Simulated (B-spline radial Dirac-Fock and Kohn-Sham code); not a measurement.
**Form factor and incoherent scattering function of Np²¹⁺**

System: neptunium as Np²¹⁺, configuration [Xe] 4f14 5d4.

Model: Dirac-Fock orbitals of the configuration average with a finite nucleus. Program: a radial finite-basis atomic code. f₀ is the Fourier transform of the spherical electron density, S the Waller-Hartree incoherent function, and s = sin θ/λ. The electron scattering factor follows from the Mott-Bethe formula f_e = 0.023934 Å⁻¹·(Z − f₀)/s².

| s (Å⁻¹) | f₀ | S | f_e (Å) |
| --- | --- | --- | --- |
| 0 | 72.000 | 0.000 | – |
| 0.05 | 71.789 | 0.178 | 203.069 |
| 0.06 | 71.696 | 0.256 | 141.636 |
| 0.08 | 71.461 | 0.452 | 80.548 |
| 0.09 | 71.320 | 0.570 | 64.061 |
| 0.12 | 70.800 | 0.999 | 36.899 |
| 0.15 | 70.143 | 1.532 | 24.314 |
| 0.18 | 69.357 | 2.158 | 17.465 |
| 0.23 | 67.788 | 3.370 | 11.407 |
| 0.28 | 65.939 | 4.739 | 8.261 |
| 0.35 | 62.990 | 6.812 | 5.863 |
| 0.43 | 59.289 | 9.259 | 4.364 |
| 0.54 | 54.015 | 12.582 | 3.200 |
| 0.67 | 48.045 | 16.334 | 2.397 |
| 0.83 | 41.624 | 20.642 | 1.785 |
| 1.04 | 34.888 | 25.604 | 1.286 |
| 1.29 | 28.744 | 30.407 | 0.924 |
| 1.6 | 22.988 | 35.308 | 0.655 |
| 1.99 | 18.072 | 40.639 | 0.453 |
| 2.48 | 14.620 | 46.366 | 0.305 |
| 3.08 | 12.141 | 51.792 | 0.204 |
| 3.83 | 9.521 | 56.356 | 0.136 |
| 4.76 | 6.969 | 60.059 | 0.091 |

f₀ starts at the number of electrons, 72, and has fallen to half at s ≈ 1.01 Å⁻¹. The sum of ⟨r²⟩ over the electrons is 11.51 bohr². For an ion f_e diverges as s goes to zero, because of the net charge.

Values without a named source are computed, but for edge energies of neutral atoms, which are taken from tables.
